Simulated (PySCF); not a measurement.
trichloroethylene (C$_{2}$HCl$_{3}$), singlet, geometry from GFN2-xTB.

Input for PySCF:
```python
from pyscf import gto, scf, dft

mol = gto.Mole()
mol.atom = '''
    Cl    2.164304    0.650631   -0.024884
    C     0.968681   -0.568927   -0.034553
    C    -0.332364   -0.292371   -0.001418
    Cl   -0.967282    1.297247    0.054353
    Cl   -1.500229   -1.550861   -0.012694
    H     1.336608   -1.581513   -0.069361
'''
mol.basis = '6-31g'
mol.charge = 0
mol.spin = 0
mol.verbose = 3
mol.build()

mf = dft.RKS(mol)
mf.xc = 'pbe0'
mf.kernel()
```

### Question
Give the dipole moment at the level PBE0/6-31G in PySCF.

### Answer
1.18 D

### Question
Give the number of basis functions at the level PBE0/6-31G.

### Answer
59

### Question
What HOMO energy does PBE0/6-31G give?

### Answer
-7.49 eV

### Question
What nuclear repulsion energy does PBE0/6-31G give?

### Answer
319.6643 Eh

### Question
What is the computed HOMO-LUMO gap (PBE0/6-31G)?

### Answer
6.86 eV
